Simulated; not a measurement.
Species: neutral californium. Configuration: [Rn] 5f10 7s2. Calculated with a radial shooting solver on a logarithmic mesh with Libxc functionals: scalar-relativistic Kohn-Sham, PBE, spin-unpolarised, spherical densities, point nucleus; hard spherical wall at 4 bohr.

Radial electron density D(r) = 4 pi r^2 rho(r):

r (bohr)   D(r) (e/bohr)
0.0009067          28.06
0.001047           33.35
0.001209           39.45
0.001385           46.02
0.0016             53.87
0.001848           62.64
0.002134           72.26
0.002465           82.63
0.002824           92.90
0.003261           104.0
0.003766           114.8
0.004349           124.9
0.004983           133.1
0.005755           139.8
0.006646           143.9
0.007676           144.8
0.008864           142.8
0.01016            138.5
0.01173            132.8
0.01355            127.8
0.01564            125.7
0.01792            128.4
0.0207             137.6
0.0239             152.6
0.02761            170.8
0.03188            187.1
0.03653            195.7
0.04218            194.2
0.04872            182.4
0.05626            166.5
0.06446            156.5
0.07444            158.3
0.08597            172.2
0.09929            187.7
0.1147             190.1
0.1314             174.1
0.1517             145.9
0.1752             124.6
0.2024             123.3
0.2318             134.9
0.2677             141.8
0.3092             128.2
0.3571             98.10
0.4124             68.63
0.4725             53.15
0.5457             48.84
0.6302             47.57
0.7278             42.65
0.8338             34.95
0.963              26.83
1.112              20.59
1.284              15.91
1.483              11.97
1.699              8.753
1.963              6.116
2.267              4.317
2.618              3.006
2.999              1.811
3.464             0.5923

D(r) has 4 maxima, at r = 0.00749, 0.0386, 0.108, 0.263 bohr, and minima at 0.0155, 0.0682, 0.190 bohr, inside which lie 1.81, 10.76, 30.22 electrons.

Cost: the run behind this took 0.19 s of wall time on one thread (processor not recorded).
